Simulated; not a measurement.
Results of a calculation; reference values are marked as such.
Correlation energies from several functionals, in hartree. Species: Yb [Xe] 4f14 6s2; Tl3+ [Xe] 4f14 5d10; Pd [Kr] 4d10; Be+ [He] 2s1; Eu [Xe] 4f7 6s2. Code: a radial shooting solver on a logarithmic mesh with Libxc functionals. Model: non-relativistic Kohn-Sham, exchange-only LDA, spin-polarised, spherical densities, point nucleus. Every spin shell is full or empty, so the densities are truly spherical. Functionals are evaluated on that one density, not self-consistently.

functional,Yb,Tl3+,Pd,Be+,Eu
PW92,-7.1067,-8.3050,-4.3376,-0.17198,-6.1702
VWN5,-7.1363,-8.3390,-4.3566,-0.17281,-6.1964
Wigner,-3.7642,-4.2505,-2.4549,-0.10837,-3.2892
Chachiyo,-7.0247,-8.2162,-4.2783,-0.16857,-6.0868
PBE,-4.1235,-4.8907,-2.4092,-0.053588,-3.5186
PBEsol,-4.6322,-5.4675,-2.7306,-0.068421,-3.9669
LYP,-3.7346,-4.3060,-2.3141,-0.061320,-3.2441
P86,-4.6498,-5.4852,-2.7305,-0.054499,-3.9819
PW91,-4.4314,-5.2472,-2.6025,-0.061615,-3.7918
AM05,-6.6734,-7.8328,-4.0333,-0.15033,-5.7765
OP (B88),-3.6456,-4.2384,-2.2444,-0.068301,-3.1533
TPSS,-4.1241,-4.8882,-2.4110,-0.051781,-3.5206
revTPSS,-4.1643,-4.9259,-2.4420,-0.054699,-3.5596
Tao-Mo,-4.0248,-4.7833,-2.3244,-0.036812,-3.4217

Run times: 5 timed runs behind this needed 0.12 to 0.44 s of wall time each (median 0.37 s), on one thread (processor not recorded).
